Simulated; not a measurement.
Minus the highest occupied eigenvalue as an estimate of the ionisation energy, Ir40+ to Ir59+. The LB94 potential has the -1/r tail that LDA and GGA lack but no energy functional. Calculated with a radial shooting solver on a logarithmic mesh with Libxc functionals: non-relativistic Kohn-Sham, LB94 model potential, spin-polarised, spherical densities, point nucleus; open shells are filled with parallel spins first (spin-orbit coupling, left out, can overturn this in heavy ions); relativity is left out, which matters for an element this heavy.

species      configuration     HOMO  -e(HOMO) (eV)  <r> (bohr)  IE, NIST (eV)       kind
Ir40+             [Kr] 4d1    4d up         1841.9       0.395           1857     theory
Ir41+                 [Kr]       4p         2059.1       0.406           2083     theory
Ir42+    [Ar] 3d10 4s2 4p5  4p down         2116.0       0.403           2139     theory
Ir43+    [Ar] 3d10 4s2 4p4  4p down         2173.5       0.400           2201     theory
Ir44+    [Ar] 3d10 4s2 4p3    4p up         2236.8       0.399           2258     theory
Ir45+    [Ar] 3d10 4s2 4p2    4p up         2295.0       0.397           2435     theory
Ir46+    [Ar] 3d10 4s2 4p1    4p up         2353.7       0.394           2500     theory
Ir47+        [Ar] 3d10 4s2       4s         2501.1       0.396           2656     theory
Ir48+        [Ar] 3d10 4s1    4s up         2561.6       0.395           2720  semi-emp.
Ir49+            [Ar] 3d10       3d         4538.7       0.170           4540     theory
Ir50+             [Ar] 3d9  3d down         4671.2       0.169           4668     theory
Ir51+             [Ar] 3d8  3d down         4804.8       0.167           4806     theory
Ir52+             [Ar] 3d7  3d down         4939.4       0.166           4952     theory
Ir53+             [Ar] 3d6  3d down         5075.0       0.165           5092     theory
Ir54+             [Ar] 3d5    3d up         5241.0       0.164           5229     theory
Ir55+             [Ar] 3d4    3d up         5381.2       0.162           5466     theory
Ir56+             [Ar] 3d3    3d up         5522.5       0.161           5609     theory
Ir57+             [Ar] 3d2    3d up         5664.8       0.160           5765     theory
Ir58+             [Ar] 3d1    3d up         5807.9       0.159           5910     theory
Ir59+                 [Ar]       3p         6201.1       0.184           6315     theory

Reference values: NIST Atomic Spectra Database (exp. = measured, semi-emp. = semi-empirical, theory = theoretical value adopted there). Relativity is left out here, which matters for elements this heavy. Open shells are spherical and high-spin; term and fine-structure splittings are not resolved. For the highly charged ions the gap to NIST does not measure LB94 alone. Relativity, which these runs lack, binds the s electron of Ir48+ more strongly by about 90 eV (Dirac minus Schroedinger energy of a one-electron ion with the same level; inner penetration adds to it), while NIST minus -e(HOMO) is 158.82 eV. Steps in the NIST column where removal passes from j = l + 1/2 to j = l - 1/2 have no counterpart in these runs.

Timing: 20 timed runs behind this needed 0.07 to 0.12 s of wall time each (median 0.1 s), on one thread (processor not recorded).
